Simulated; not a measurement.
System: BICl, charge 0, doublet. BICl (SMILES Cl[B]I, doublet).
B3LYP-D3(BJ)/def2-TZVP minimum from the program:
```xyz
3

B      0.6131    -0.7635     0.8518
Cl     2.2752    -0.9920     0.4774
I     -0.7876     0.3902    -0.2335
```
Charge 0, spin multiplicity 2.

Quantity: atomisation energy (electronic, to ground-state atoms), in kcal/mol. Radicals and triplets start from unrestricted determinants; spin-orbit coupling is neglected. Correlated methods leave the cores frozen (noble-gas shells, and filled d and f shells in the p block). Past Kr the def2 sets carry scalar-relativistic core potentials. CBS(X,Y): correlation extrapolated as X^-3, Hartree-Fock from the larger set. A bracket is a step between two methods taken in the basis named. Where a partner has so few electrons that a lower coupled-cluster level is exact, that level stands in. Spin-orbit terms, left out, reach several kcal/mol for Br and I, and more for heavier atoms.

CCSD(T)/CBS(def2-TZVPP,def2-QZVPP) + [CCSDT(Q) - CCSD(T)]/def2-SVP gives 171.7 kcal/mol.

Problem. How far off this value is PBE/def2-TZVPD, in which direction, and how far these levels: r2SCAN/def2-TZVPD, B3LYP/def2-TZVPD, PBE0/def2-TZVPD, wB97M-V/def2-TZVPD, B2PLYP/def2-TZVPD, CCSD(T)/CBS(def2-TZVPP,def2-QZVPP)?

Solution. PBE gives 186.3 kcal/mol, 14.6 kcal/mol above it. Differences of the others: r2SCAN/def2-TZVPD 12.5; B3LYP/def2-TZVPD -2.2; PBE0/def2-TZVPD 8.8; wB97M-V/def2-TZVPD 0.3; B2PLYP/def2-TZVPD -0.7; CCSD(T)/CBS(def2-TZVPP,def2-QZVPP) -0.5 kcal/mol.
